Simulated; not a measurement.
Problem. Db II, 104 electrons, occupied as [Rn] 5f14 6d2.5 7s1.5 (fractional occupations, a model configuration). Method: Dirac Kohn-Sham, B86b exchange with PBE correlation, spin-unpolarised, spherical densities, finite nucleus; open shells are shared between the two j in proportion to 2j + 1; Fermi nuclear charge, rms radius 5.96 fm (estimated from 0.836 A^(1/3) + 0.57 fm); computed with a radial shooting solver on a logarithmic mesh with Libxc functionals. Some entries of the table are withheld. Estimate them.

orbital  occ.  eigenvalue (eV)  <r^2> (bohr^2)
1s1/2       2        -161094.4       0.0001759
2s1/2       2        -31745.65        0.002528
2p1/2       2        -30825.00        0.001673
2p3/2       4        -23252.44        0.002825
3s1/2       2        -8345.930         0.01652
3p1/2       2        -7907.291         0.01457
3p3/2       4        -6103.666         0.02056
3d3/2       4              (1)             (2)
3d5/2       6              (3)             (4)
4s1/2       2        -2293.444         0.07477
4p1/2       2              (5)         0.07317
4p3/2       4              (6)         0.09800
4d3/2       4        -1256.529             (7)
4d5/2       6        -1170.618             (8)
4f5/2       6        -739.1028         0.08959
4f7/2       8        -714.5702         0.09289
5s1/2       2        -555.1062          0.2983
5p1/2       2        -465.6510          0.3140
5p3/2       4        -330.5661          0.4205
5d3/2       4        -199.9786          0.4943
5d5/2       6        -180.2947          0.5360
6s1/2       2         -91.1356           1.385
6p1/2       2         -62.7068             (9)
6p3/2       4         -40.0257            (10)
5f5/2       6         -32.9563            (11)
5f7/2       8         -29.6230            (12)
7s1/2     1.5         -13.0924           9.625
6d3/2       1         -11.0333           5.812
6d5/2     1.5          -9.7279           6.741
7p1/2       0          -8.0715           14.62
7p3/2       0          -6.0836           21.42

Solution. 
(1) 3d3/2 eigenvalue (eV): -5415.995
(2) 3d3/2 <r^2> (bohr^2): 0.01516
(3) 3d5/2 eigenvalue (eV): -5084.060
(4) 3d5/2 <r^2> (bohr^2): 0.01671
(5) 4p1/2 eigenvalue (eV): -2084.385
(6) 4p3/2 eigenvalue (eV): -1584.221
(7) 4d3/2 <r^2> (bohr^2): 0.09430
(8) 4d5/2 <r^2> (bohr^2): 0.1016
(9) 6p1/2 <r^2> (bohr^2): 1.673
(10) 6p3/2 <r^2> (bohr^2): 2.488
(11) 5f5/2 <r^2> (bohr^2): 0.9410
(12) 5f7/2 <r^2> (bohr^2): 1.001

The run behind this took 0.26 s on one thread (processor not recorded).
